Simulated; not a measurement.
Tl, configuration [Hg] 6p1. Calculated with a radial shooting solver on a logarithmic mesh with Libxc functionals: Dirac Kohn-Sham, PBEsol, spin-unpolarised, spherical densities, point nucleus; open shells fill j = l - 1/2 first.

Unscreened Slater integrals over Kohn-Sham orbitals (eV). Large and small components are both included. Empty in this configuration: 6p3/2.

integral,value
"F0(6p1/2,6p1/2)",7.2274
"F0(6p1/2,6s1/2)",8.2443
"G1(6p1/2,6s1/2)",5.0711
"F0(6p1/2,5d5/2)",9.1909
"G3(6p1/2,5d5/2)",1.0854
"F0(6p1/2,5d3/2)",9.2332
"G1(6p1/2,5d3/2)",1.2772
"F0(6p1/2,6p3/2)",6.5779
"G2(6p1/2,6p3/2)",3.2509
"F0(6s1/2,6s1/2)",9.8805
"F0(6s1/2,5d5/2)",11.817
"G2(6s1/2,5d5/2)",2.6992
"F0(6s1/2,5d3/2)",11.909
"G2(6s1/2,5d3/2)",2.4478
"F0(6s1/2,6p3/2)",7.3037
"G1(6s1/2,6p3/2)",3.7290
"F0(5d5/2,5d5/2)",17.400
"F2(5d5/2,5d5/2)",8.9411
"F4(5d5/2,5d5/2)",5.9082
"F0(5d5/2,5d3/2)",17.752
"F2(5d5/2,5d3/2)",9.1268
"G2(5d5/2,5d3/2)",9.1115
"G4(5d5/2,5d3/2)",6.0286
"F0(5d5/2,6p3/2)",7.8989
"F2(5d5/2,6p3/2)",1.9890
"G1(5d5/2,6p3/2)",0.80922
"G3(5d5/2,6p3/2)",0.63351
"F0(5d3/2,5d3/2)",18.127
"F2(5d3/2,5d3/2)",9.3446
"F0(5d3/2,6p3/2)",7.9256
"F2(5d3/2,6p3/2)",1.8968
"G1(5d3/2,6p3/2)",0.68765
"G3(5d3/2,6p3/2)",0.55782
"F0(6p3/2,6p3/2)",6.0819
"F2(6p3/2,6p3/2)",3.0975

The calculation behind this took 0.27 s on one thread (processor not recorded).
